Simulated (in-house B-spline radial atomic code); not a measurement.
Ionisation energies along the 20-electron series, configuration [Ar] 3d2, as differences of self-consistent energies. Dirac energy differences include first-order Breit, QED and recoil terms. NIST's values go from ground level to ground level; the uncertainty of those that are theory runs from under 0.1 % in few-electron ions to several per cent in heavy many-electron ones. Computed with a radial B-spline atomic code at the basis-set limit: Dirac-Hartree-Fock, average of the configuration, finite nuclei.

For ions that NIST doesn't list, the configuration is carried over from the isoelectronic series.

```tsv
ion	configuration after	ionisation energy (eV)	IE/(q+1)² (eV)	Breit and QED recoil part (eV)	tabulated value (eV)	tabulated kind	computed minus tabulated (eV)
Db85+	[Ar] 3d1	12247.5	1.656	-11.601	12480	tabulated theory	-233
Sg86+	[Ar] 3d1	12528.7	1.6553	-12.016	12780	tabulated theory	-251
Bh87+	[Ar] 3d1	12813.2	1.6546	-12.442	13070	tabulated theory	-257
Hs88+	[Ar] 3d1	13101.2	1.654	-12.878	13400	tabulated theory	-299
Mt89+	[Ar] 3d1	13392.4	1.6534	-13.325	13700	tabulated theory	-308
Ds90+	[Ar] 3d1	13687.1	1.6528	-13.782	14000	tabulated theory	-313
Rg91+	[Ar] 3d1	13985.1	1.6523	-14.249	-	-	-
Cn92+	[Ar] 3d1	14286.5	1.6518	-14.725	-	-	-
Fl94+	[Ar] 3d1	14899.5	1.6509	-15.708	-	-	-
Mc95+	[Ar] 3d1	15211.1	1.6505	-16.213	-	-	-
Lv96+	[Ar] 3d1	15526.2	1.6501	-16.727	-	-	-
Ts97+	[Ar] 3d1	15844.6	1.6498	-17.251	-	-	-
Og98+	[Ar] 3d1	16166.5	1.6495	-17.784	-	-	-
```

Where a p, d or f electron is removed, the computed value is a mean over both j, so it misses the tabulated one by a part of the spin-orbit splitting; averaging over terms and missing correlation add to the gap, relatively most at low charge.

Cost: 26 timed runs behind this needed 0.34 to 0.88 s of wall time each (median 0.48 s), on one thread (processor not recorded).
